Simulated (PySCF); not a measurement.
Compound: [WF(CO)5]-, C5FO5W (charge -1 and singlet state).
SMILES: `[O+]#[C-]->[W-]([F])(<-[C-]#[O+])(<-[C-]#[O+])(<-[C-]#[O+])<-[C-]#[O+]`

The closed-shell ground state was solved at several levels (PySCF, density fitting, gas phase). Isolated species at its PBE0-D3(BJ)/def2-SVP geometry, gas phase. Atoms past krypton carry effective core potentials; spin–orbit coupling is left out. The geometry's basis has no diffuse functions, a weakness for an anion. No diffuse functions stand in pcSseg-1 (def2-TZVP on W), which bears on an anion's orbital energies.

```json
{"level": "B3LYP/pcSseg-1 (def2-TZVP on W)", "basis functions": "227", "HOMO (eV)": "-1.55", "LUMO (eV)": "1.88", "gap (eV)": "3.43"}
{"level": "PBE0/def2-SVPD", "basis functions": "273", "HOMO (eV)": "-1.97", "LUMO (eV)": "1.85", "gap (eV)": "3.82"}
```

(1) Estimate the row for PBE0/pcSseg-1 (def2-TZVP on W), a basis of 227 functions; the other rows only guide the guess.

(2) Over all these levels, which gives the widest orbital gap and which the narrowest?

## Answers

(1) HOMO -1.75 eV, LUMO 2.05 eV, gap 3.80 eV.

(2) PBE0/def2-SVPD (global hybrid, 25 % exact exchange) has the widest, 3.82 eV, and B3LYP/pcSseg-1 (def2-TZVP on W) (global hybrid, 20 % exact exchange) the narrowest, 3.43 eV. Functional and basis both differ between the two, so the spread mixes both effects.

Wall time of the runs with 12 atoms in the input: B3LYP/pcSseg-1 W:def2-TZVP NMR shielding, 85 s; PBE0/pcSseg-1 W:def2-TZVP NMR shielding, 2 min; TDDFT PBE0/def2-SVPD, 3.2 min. They ran on one thread of Arm Neoverse N1. Each time covers all that its run computed. The hosts were shared, so the times are rough.
